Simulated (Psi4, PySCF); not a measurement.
The Psi4 input:
```
memory 2 GB

molecule mol {
0 1
C    -0.095954   -1.379002   -0.632358
C    -0.008589    0.002141    0.028486
C    -0.508668    1.079578   -0.941541
C     1.428717    0.297202    0.456187
O    -0.782895    0.021898    1.219173
H     0.546768   -1.422211   -1.507186
H     0.216868   -2.146232    0.071952
H    -1.118354   -1.590648   -0.942832
H    -0.487945    2.052423   -0.456058
H     0.120843    1.115075   -1.826267
H    -1.531380    0.869799   -1.252250
H     2.089672    0.299790   -0.405508
H     1.762099   -0.458008    1.162458
H     1.472675    1.266126    0.945636
H    -1.701128   -0.160808    0.992031
}

set {
  basis sto-3g
  reference rks
  scf_type pk
  puream true
  d_convergence 1e-8
  dft_radial_points 99
  dft_spherical_points 590
}

energy('bhhlyp')
print_variables()
```

Q: Convert this to an input for PySCF.

A: One answer among several that fit: 
```python
from pyscf import gto, scf, dft

mol = gto.Mole()
mol.atom = '''
    C    -0.09595435   -1.37900221   -0.63235794
    C    -0.00858858    0.00214056    0.02848589
    C    -0.50866758    1.07957765   -0.94154145
    C     1.42871705    0.29720240    0.45618667
    O    -0.78289461    0.02189772    1.21917324
    H     0.54676794   -1.42221073   -1.50718596
    H     0.21686821   -2.14623198    0.07195239
    H    -1.11835375   -1.59064795   -0.94283205
    H    -0.48794541    2.05242328   -0.45605771
    H     0.12084258    1.11507526   -1.82626732
    H    -1.53138047    0.86979942   -1.25225042
    H     2.08967227    0.29979049   -0.40550846
    H     1.76209921   -0.45800822    1.16245756
    H     1.47267483    1.26612584    0.94563571
    H    -1.70112776   -0.16080754    0.99203142
'''
mol.basis = 'sto-3g'
mol.verbose = 4
mol.build()

mf = dft.RKS(mol)
mf.xc = 'bhandhlyp'
mf.grids.atom_grid = (99, 590)
mf.grids.prune = None
mf.kernel()
```

Both were run: Psi4 gave -230.609171 Eh and PySCF -230.609170 Eh, 0.001 mEh apart.
